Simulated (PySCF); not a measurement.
Compound: Pd(PH3)2(CO)2, C2H6O2P2Pd (singlet state).
Bonds: Pd1–P2, Pd1–P6, Pd1–C10, Pd1–C12, C10–O11, C12–O13. Hydrogens: H3, H4, H5 on P2; H7, H8, H9 on P6.

The calculation used PBE0-D3(BJ)/def2-SVP geometry optimisation, gas phase, def2 core potentials past Kr in PySCF.

**Question.** List the bond lengths and angles at this level.

**Answer.** 
```json
{"bond": "Pd1–P2, Pd1–P6", "length (Å)": "2.402"}
{"bond": "Pd1–C10, Pd1–C12", "length (Å)": "1.956"}
{"bond": "P2–H3 and 5 like bonds", "length (Å)": "1.424"}
{"bond": "C10–O11, C12–O13", "length (Å)": "1.142"}
```

Bonds in one row agree within 0.01 Å and their mean is given. A selection of angles:
```json
{"angle": "P2–Pd1–P6", "degrees": "102.0"}
{"angle": "P2–Pd1–C10", "degrees": "109.0"}
{"angle": "P6–Pd1–C10", "degrees": "108.1"}
{"angle": "C10–Pd1–C12", "degrees": "119.1"}
{"angle": "Pd1–P2–H3", "degrees": "122.2"}
{"angle": "Pd1–P2–H5", "degrees": "120.2"}
{"angle": "H3–P2–H4", "degrees": "95.1"}
{"angle": "Pd1–C10–O11", "degrees": "178.5"}
{"angle": "Pd1–C12–O13", "degrees": "178.1"}
```

P2 (phosphorus bonded to Pd and 3 H) has angles from 95.1° to 122.2°. Pd1 (palladium bonded to 2 C and 2 P) is distorted tetrahedral (angles from 102.0° to 119.1°).

Stationary, but not proved a minimum.

On an Intel Xeon Platinum 8488C with one thread (shared host), this took 4.0 min wall and 0.61 GiB of memory at its peak. This is the geometry optimisation.
